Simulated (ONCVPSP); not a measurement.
**Building the ONCV potential for Cu (PBE, fully relativistic).**

ONCVPSP 4.0.1 input, shortened (lines: element, Z, core and valence counts, functional; n l f; lmax; l rc ep ncon nbas qcut; lloc lpopt rc5 dvloc0; l nproj debl; icmod fcfact rcfact), PBE, fully relativistic:

```
  Cu 29.00    3    4        4      upf
    1    0    2.00
    2    0    2.00
    2    1    6.00
    3    0    2.00
    3    1    6.00
    3    2   10.00
    4    0    1.00
    2
    0    1.35    0.00    4    8   11.00
    1    1.00    0.00    4    8   14.10
    2    0.80    0.00    4    8   14.10
    4    5    0.55    0.00
    0    3    3.20
    1    3    1.20
    2    2    3.20
    0    0.00    0.00
```

Open shells are filled in proportion to 2j + 1.

In the p channel the program set the typed energies aside and used -2.619, 0.250, 1.450 Ha (j = l + 1/2; the other j can differ).

All-electron outer shells of the reference configuration (PBE, scalar-relativistic, ld1.x):

| shell | level (eV) | outermost node (bohr) | outermost maximum (bohr) |
| --- | --- | --- | --- |
| 2p | -916.98 | – | 0.16 |
| 3s | -114.70 | 0.29 | 0.61 |
| 3p | -72.14 | 0.26 | 0.62 |
| 3d | -5.04 | – | 0.60 |
| 4s | -4.61 | 0.89 | 2.27 |

Problem. Estimate the cutoffs (Ha) at which the residual kinetic energy of the hardest occupied pseudo-wave falls to 1 and 0.1 mHa per electron.

Solution. 195 Ha and 366 Ha.

Problem. What does a ghost test show?

Solution. No bound ghost flagged; GHOST(+) flagged for s at 589.6 eV.

Problem. Which valence shell sets the plane-wave cutoff?

Solution. 3d: 195 Ha for 1 mHa per electron, against 46 Ha for 3p.

Its largest configuration-test error is +2.9 meV (3s2 3p6 3d9 4s0). 2 of 4 tests not solved or not reliable.

The ONCVPSP run behind this took 5.2 s of wall time on one thread (processor not recorded).
